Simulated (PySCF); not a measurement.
Compounds:
1. `CC(O/C=C\C=C\C)=O`, C₇H₁₀O₂
2. SMILES c1(C)n(CCC)c(C)nn1, C₇H₁₃N₃
3. SMILES CC(n1c(C)cnn1)(C)C, C₇H₁₃N₃
4. `InChI=1S/C5H7ClO/c1-4(2)5(6)3-7/h4H,1-2H3`
5. SMILES C1C[C@H]2CC(=O)[C@@H]1C2, C₇H₁₀O
6. SMILES ClC1=CCCCO1, C₅H₇ClO
7. SMILES CC(C)(C)Cn1cnnc1, C₇H₁₃N₃

No relativistic terms, one computed conformer, no solvent model, fast rotation and ring inversion assumed for equivalent nuclei. PBE0/pcSseg-1 with gauge-including orbitals; coordinates at the GFN2-xTB level; PySCF 2.14.0 with density-fitted response routines.

Chemical shifts δ = σref − σ; $^{1}$H (31.72 ppm) and $^{13}$C (186.93 ppm) against TMS, all at this level. Shifts are as computed. Against solution values, carbons near 30 ppm lie about +3 ppm off and those near 130 ppm about +5 ppm; carbons on Cl a further +6 ppm. Of 1211 compounds with measured shifts, 218 miss one by over three times the rms of a fit or turn the order of signals round; such compounds aren't used in these exercises. Carbons bonded to Cl come out too deshielded.

Task: Which show a $^{13}$C signal above 185 ppm?

Result: 4 (218.6: central carbon of a ketene); 5 (219.8: ketone carbonyl carbon).

Task: Which show a $^{1}$H signal between 3 and 4.5 ppm from a carbon-bound hydrogen?

Result: 2 (3.61: hydrogen on an sp3 CH2 bonded to N); 6 (4.17: hydrogen on an sp3 CH2 bonded to O); 7 (3.71: hydrogen on an sp3 CH2 bonded to N).

Task: Which show a $^{1}$H signal between 4.5 and 6.5 ppm from a carbon-bound hydrogen?

Result: 1 (5.91, 5.63: hydrogen on an alkene CH, hydrogen on a β carbon of an enol-ether or enamine type C=C); 6 (4.93: hydrogen on a β carbon of an enol-ether or enamine type C=C).

Task: Which give exactly 4 $^{13}$C signals?

Result: 4 (δ 218.6, 68.5, 32.6, 23.2); 7 (δ 146.8, 58.7, 35.2, 28.7).

Time and hardware: 7 timed runs behind this (PBE0/pcSseg-1 NMR shielding; inputs of 14 to 23 atoms) took 22 s to 2.5 min of wall time each (median 47 s), on one thread of Arm Neoverse V1 or Intel Xeon Platinum 8488C (where recorded). Some hosts were shared with other jobs, which can slow a run.
